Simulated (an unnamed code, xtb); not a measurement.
One start, two levels: C2H11NSi2 (intended: SMILES C[SiH2][SiH2]CN), positions of C1 and Si3 exchanged.

```xyz
16

C      0.3346     0.8698     0.5031
Si    -0.1373    -1.2968     0.2360
Si    -0.3803    -2.0860     1.9093
C      0.6132     1.6750    -1.1632
N     -0.6215     1.6635    -1.9382
H     -0.6145    -3.1625     1.7794
H      0.5482    -1.9785     2.5068
H     -1.2189    -1.5854     2.4354
H     -1.3682    -1.4359    -0.5559
H      0.9758    -1.9562    -0.4621
H     -0.7809     1.5349     1.1923
H      1.5547     0.9967     1.3134
H      0.9359     2.7241    -0.9927
H      1.4172     1.1329    -1.7071
H     -0.4557     2.2226    -2.8060
H     -0.8023     0.6819    -2.2507
```
Charge 0, spin multiplicity 1.

With GFN2-xTB (xtb 6.7.1) the first stationary point (very flat minimum (lowest mode 18 cm⁻¹; its symmetry is not resolved)) lies 1814.3 kJ/mol below the start; it settles into the isomer that the exchange set up (against the intended structure: lost C1–H6, C1–H7, C1–H8, Si3–C4 …; formed C1–C4, C1–H11, C1–H12, Si3–H6 …), SMILES NCC[SiH2][SiH3]; point group C1.

Question: What does B3LYP (VWN5)/def2-TZVP, restricted in the unnamed code give from the same start?

Answer: The same connectivity: the first stationary point (minimum) lies 1297.2 kJ/mol below the start; it settles into the isomer that the exchange set up (against the intended structure: lost C1–H6, C1–H7, C1–H8, Si3–C4 …; formed C1–C4, C1–H11, C1–H12, Si3–H6 …), SMILES NCC[SiH2][SiH3]; point group C1.
Bond lengths (Å): C1–Si2 1.895, C1–C4 1.534, C1–H11 1.094, C1–H12 1.095, Si2–Si3 2.352, Si2–H9 1.488, Si2–H10 1.489, Si3–H6 1.485, Si3–H7 1.486, Si3–H8 1.485, C4–N5 1.465, C4–H13 1.094, C4–H14 1.101, N5–H15 1.013 (the first ones only); angles (°): Si2–C1–C4 115.9, Si2–C1–H11 108.9, Si2–C1–H12 106.9, C4–C1–H11 108.9, C4–C1–H12 109.0, H11–C1–H12 106.8, C1–Si2–Si3 112.0, C1–Si2–H9 111.2, C1–Si2–H10 109.4, Si3–Si2–H9 108.4, Si3–Si2–H10 108.9, H9–Si2–H10 106.8, Si2–Si3–H6 110.7, Si2–Si3–H7 110.7 (the first ones only). B3LYP (VWN5): Another start of this set ends 29.78 kJ/mol lower at this level (NC[SiH2]C[SiH3]; C1). Bonds are judged by distance (1.2 times the sum of covalent radii, 1.32 for bridging hydrogen, 1.5 where pieces are held stiffly; atoms across a flat four-ring of two O, N, S or halogen bridges, and doubly bridged s-block atoms, are not joined).
